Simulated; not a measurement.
Cm V, configuration [Rn] 5f6. All-electron calculation, Dirac Kohn-Sham, PBE, spin-unpolarised, spherical densities, point nucleus; open shells are shared between the two j in proportion to 2j + 1. Program: a radial shooting solver on a logarithmic mesh with Libxc functionals.

Spin-orbit splittings of the eigenvalues, e(l+1/2) - e(l-1/2), with zeta = 2 splitting/(2l+1) and mean radii in bohr:

| shell | occ. | splitting (eV) | zeta (eV) | <r> j=l-1/2 | <r> j=l+1/2 |
|---|---|---|---|---|---|
| 2p | 6 | 4745 | 3163 | 0.04253 | 0.05334 |
| 3p | 6 | 1106 | 737.1 | 0.1292 | 0.1486 |
| 3d | 10 | 218.4 | 87.37 | 0.1278 | 0.1334 |
| 4p | 6 | 294.5 | 196.3 | 0.2961 | 0.3337 |
| 4d | 10 | 53.28 | 21.31 | 0.3287 | 0.3397 |
| 4f | 14 | 14.39 | 4.111 | 0.3250 | 0.3303 |
| 5p | 6 | 73.45 | 48.96 | 0.6347 | 0.7139 |
| 5d | 10 | 11.01 | 4.403 | 0.7873 | 0.8144 |
| 5f | 6 | 1.531 | 0.4374 | 1.137 | 1.162 |
| 6p | 6 | 13.09 | 8.724 | 1.455 | 1.663 |

The run behind this needed 0.21 s of wall time on one thread (processor not recorded).
